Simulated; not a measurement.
Complexes of Cu with 10 d electrons: binding per atom (eV) at several levels, gas phase, relaxed structures. Binding counts from free atoms in the multiplicity of their measured ground term, without zero-point energy. Names give formal oxidation states. A dash marks a value that wasn't run or was left out as unsound. The structures are stationary points that may keep the symmetry of their start. Remarks come from the PBE and PBE0 runs and from stability tests at other levels; not every state was tested.

```tsv
species	state	geometry	PBE-D4/def2-TZVP	PBE-D4/def2-TZVPD	r2SCAN-D4/def2-TZVP	PBE0-D4/def2-SVP	PBE0-D4/def2-TZVP	PBE0-D4/def2-TZVPD	remarks
Cu(C2H4)(NH2) (C2H6CuN)	singlet	PBE0-D4/def2-SVP	3.75	3.76	3.68	3.67	3.63	3.64	–
Cu(CO)Cl (CuCClO)	singlet	r2SCAN-D4/def2-TZVP	4.38	4.39	4.26	4.20	4.11	4.11	–
Cu(py)(NH2) (C5H7CuN2)	singlet	B3LYP-D4/def2-SVP	4.58	4.59	4.42	4.50	4.44	4.44	restricted SCF unstable in HF
Cu(AsH3)(SiH3) (CuSiAsH6)	singlet	PBE0-D4/def2-SVP	2.54	2.54	2.57	2.53	2.50	2.50	–
Cu(AsH3)(NH2) (CuAsNH5)	singlet	PBE0-D4/def2-SVP	2.71	2.73	2.67	2.63	2.61	2.63	–
Cu(PH3)(CN) (CH3CuNP)	singlet	PBE-D4/def2-SVP	3.57	3.58	3.46	3.45	3.42	3.42	–
```

Task: Estimate the rows for Cu(THT)F (C4H8CuFS) (singlet, PBE-D4/def2-SVP geometry); Cu(acnac)(C3H6) (C8H14CuNO) (singlet, PBE-D4/def2-SVP geometry); Cu(C2H4)(SiH3) (C2H7CuSi) (singlet, PBE0-D4/def2-SVP geometry).

Result: 
```tsv
species	state	geometry	PBE-D4/def2-TZVP	PBE-D4/def2-TZVPD	r2SCAN-D4/def2-TZVP	PBE0-D4/def2-SVP	PBE0-D4/def2-TZVP	PBE0-D4/def2-TZVPD
Cu(THT)F (C4H8CuFS)	singlet	PBE-D4/def2-SVP	4.06	4.07	3.98	4.01	3.97	3.98
Cu(acnac)(C3H6) (C8H14CuNO)	singlet	PBE-D4/def2-SVP	4.43	–	4.33	4.40	4.33	–
Cu(C2H4)(SiH3) (C2H7CuSi)	singlet	PBE0-D4/def2-SVP	3.48	3.48	3.47	3.47	3.42	3.42
```

Cost: 128 timed runs behind this (inputs of 4 to 25 atoms) took 0.75 s to 1.9 min of wall time each (median 8.5 s), on 2 to 4 threads of various AMD EPYC and Arm Neoverse processors, plus one NVIDIA H100 GPU for 12 of the runs. For example: PBE0-D4/def2-SVP single point (9 runs, 4 to 25 atoms), 0.75 to 7.5 s each on 2 to 4 threads; B3LYP-D4/def2-SVP relaxation (15 atoms), 73 s on 2 threads. This isn't a like-for-like benchmark. The hosts and some GPUs were shared, and the program was a development build.
